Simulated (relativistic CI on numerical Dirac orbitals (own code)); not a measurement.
**One change at a time: Ac XXXIII**

Base calculation: Dirac-Coulomb-Breit CI, KLI orbitals optimised for each configuration, QED by a radiative potential, unscaled Slater integrals.

Configuration list (outside the closed core [Ar] 3d10): 4s²4p⁶4d¹⁰4f¹¹, 4s²4p⁶4d¹⁰4f¹⁰5s, 4s²4p⁶4d⁹4f¹², 4s²4p⁶4d¹⁰4f⁹5s², 4s²4p⁶4d¹⁰4f¹⁰5p, 4s²4p⁶4d⁸4f¹³, 4s²4p⁶4d¹⁰4f⁹5s5p, 4s²4p⁵4d¹⁰4f¹², 4s²4p⁶4d¹⁰4f¹⁰5d, 4s²4p⁶4d¹⁰4f⁹5p², 4s²4p⁶4d⁹4f¹¹5s, 4s²4p⁶4d⁹4f¹⁰5s², 4s4p⁶4d¹⁰4f¹², 4s²4p⁴4d¹⁰4f¹³, 4s²4p⁶4d¹⁰4f¹⁰6s, 4s²4p⁵4d⁹4f¹³, 4p⁶4d¹⁰4f¹³, 4s4p⁶4d⁹4f¹³, 4s4p⁶4d¹⁰4f¹¹5s, 4s4p⁵4d¹⁰4f¹³. Levels of other configurations are missing.

The lowest level and the first level of each name with at least 55 % of one term (blank where a level has no safe partner in the second run):

| Level | Base (cm⁻¹) | Shift (cm⁻¹) |
| --- | --- | --- |
| 4s²4p⁶4d¹⁰4f¹¹ ⁴I°15/2 | 0 | 0 |
| 4s²4p⁶4d¹⁰4f¹¹ ⁴I°13/2 | 68284 | -65 |
| 4s²4p⁶4d¹⁰4f¹¹ ²D°5/2 | 86688 | +5173 |
| 4s²4p⁶4d¹⁰4f¹¹ ²K°15/2 | 120106 | +205 |
| 4s²4p⁶4d¹⁰4f¹¹ ⁴G°9/2 | 127980 | +2781 |
| 4s²4p⁶4d¹⁰4f¹¹ ²P°1/2 | 142458 | +6602 |
| 4s²4p⁶4d¹⁰4f¹¹ ⁴D°7/2 | 161348 | +4290 |
| 4s²4p⁶4d¹⁰4f¹¹ ²L°17/2 | 165397 | -742 |
| 4s²4p⁶4d¹⁰4f¹¹ ²L°15/2 | 232728 | -554 |
| 4s²4p⁶4d¹⁰4f¹¹ ⁴D°1/2 | 238653 | +4965 |
| 4s²4p⁶4d¹⁰4f¹¹ ²F°5/2 | 288052 | +6577 |
| 4s²4p⁶4d¹⁰4f¹⁰5s ⁶I17/2 | 1344745 |  |
| 4s²4p⁶4d¹⁰4f¹⁰5s ⁶I15/2 | 1416698 |  |

At this charge energies of transitions that change n are usually good to better than 1 %, and those within a shell (Δn = 0) to a few per cent. Terms inside the open d or f shell come out 10 to 20 % too wide with unscaled integrals.

Task: One thing was changed in a second run, which moved the levels as shown. Which?
A. Breit term removed
B. only the first configuration
C. QED terms removed
D. P86 correlation estimate

Result: B. Only the first configuration. With fewer configurations the levels that remain lose their mixing partners.

LS names give the leading component of a level, which can be under half, so a name can repeat, a term be missing and a line seem to break the LS rules.

Cost: of two timed runs behind this, the shorter needed 0.18 s of wall time and the longer 28 s, on one thread (processor not recorded).
